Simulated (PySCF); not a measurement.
Ranking problems on computed properties.

All species are isolated and taken at one optimised geometry, non-relativistic unless stated. Electronic properties by PySCF.

The conformers computed, where there is a choice (atom-mapped SMILES and torsion angles):
- `[CH3:1][O:2][SiH2:3][O:4][CH2:5][C@H:6]([F:7])[SiH3:8]`: C1–O2–Si3–O4 -179°, O2–Si3–O4–C5 -179°, Si3–O4–C5–C6 172°, O4–C5–C6–F7 148°
- `[CH3:1][O:2][C:3](=[O:4])[C:5]1=[CH:6][C:7]([F:8])([F:9])[O:10]1`: C1–O2–C3–O4 0°, O2–C3–C5–C6 180°
- `[CH3:1]/[C:2]=[CH:3]\[c:4]1[n:5][c:6]([CH3:7])[cH:8][s:9]1`: C2–C3–C4–N5 0°
- `[CH2:1]=[CH:2][SiH2:3][n:4]1[cH:5][cH:6][cH:7][cH:8]1`: C1–C2–Si3–N4 -177°, C2–Si3–N4–C5 -91°
- `[CH3:1][c:2]1[cH:3][c:4]([Cl:5])[cH:6][cH:7][c:8]1[CH2:9][SiH3:10]`: C7–C8–C9–Si10 -87°
- `[CH3:1][P:2]([C:3]([F:4])([F:5])[F:6])[Si:7]([CH3:8])([CH3:9])[CH3:10]`: C1–P2–C3–F4 -178°, C1–P2–Si7–C8 25°
- `[CH3:1][C@:2]([F:3])([CH2:4][C:5]([F:6])([F:7])[F:8])[C:9](=[O:10])[Cl:11]`: C1–C2–C4–C5 170°, C2–C4–C5–F6 46°, C1–C2–C9–O10 76°
- `[CH3:1][CH2:2][C:3]1=[C:4]([Cl:5])[SiH2:6][CH:7]=[CH:8][CH:9]=[CH:10]1`: C1–C2–C3–C4 -105°

The conformers of `C#C[C@@]1(CCl)C=C[SiH2]CC1` and `COC(=O)[C@H]1CCCC(=O)C1` aren't listed.

(1) Rank by smallest rotational constant, lowest first (GFN2-xTB).
A. `COC(=O)C1=CC(F)(F)O1`
B. `CO[SiH2]OC[C@H](F)[SiH3]`
C. `CC1=C/C=C\C=C/C=C\1C`
D. `C/[C]=C\C1=NC(C)=CS1` [radical]
E. `c1cn([SiH2]C=C)cc1`

(2) Rank by HOMO–LUMO gap, lowest first (PBE0/pcSseg-1 at GFN2-xTB geometries).
A. `C#C[C@@]1(CCl)C=C[SiH2]CC1`
B. `CC1=C/C=C\C=C/C=C\1C`
C. `CP(C(F)(F)F)[Si](C)(C)C`
D. `COC(=O)[C@H]1CCCC(=O)C1`
E. `c1c(c(ccc1Cl)C[SiH3])C`
F. `C#CC1=C2N=NNC2=C([SiH3])C=C1`

(3) Rank by dipole moment, lowest first (PBE0/pcSseg-1 at GFN2-xTB geometries).
A. `c1(ccc(C[SiH3])c(c1)C)Cl`
B. `C(C1=CC(F)(F)O1)(=O)OC`
C. `C(F)(P([Si](C)(C)C)C)(F)F`
D. `C#Cc1ccc([SiH3])c2[nH]nnc12`
E. `C[C@](F)(CC(F)(F)F)C(=O)Cl`
F. `C=C[SiH2]n1cccc1`

(4) Rank by HOMO energy, lowest first (PBE0/pcSseg-1 at GFN2-xTB geometries).
A. `C1(=O)CCC[C@@H](C1)C(=O)OC`
B. `C[C@](F)(CC(F)(F)F)C(=O)Cl`
C. `[nH]1c2c(c(ccc2[SiH3])C#C)nn1`
D. `CCC1=C(Cl)[SiH2]C=CC=C1`
E. `C=C[SiH2]n1cccc1`
F. `COC(=O)C1=CC(F)(F)O1`
G. `C#C[C@@]1(CCl)C=C[SiH2]CC1`
H. `CO[SiH2]OC[C@H](F)[SiH3]`

(5) Give the two extremes of that set in hartree.

## Answers

(1) B (0.538 GHz), A (0.646 GHz), D (0.744 GHz), E (0.880 GHz), C (0.991 GHz).

(2) F (4.94 eV), B (5.54 eV), E (6.25 eV), D (6.54 eV), A (7.12 eV), C (7.26 eV).

(3) F (1.99 D), B (2.16 D), A (2.36 D), C (2.86 D), E (3.67 D), D (3.93 D).

(4) B (-8.85 eV), H (-8.13 eV), F (-7.77 eV), G (-7.59 eV), A (-7.11 eV), C (-6.94 eV), D (-6.62 eV), E (-6.16 eV).

(5) `C[C@](F)(CC(F)(F)F)C(=O)Cl`: -0.325 Eh; `C=C[SiH2]n1cccc1`: -0.227 Eh.

Cost: 12 timed runs behind this (inputs of 14 to 23 atoms) took 23 s to 3 min of wall time each (median 88 s), on one thread of various AMD EPYC, Arm Neoverse and Intel Xeon processors (where recorded). Some hosts were shared with other jobs.
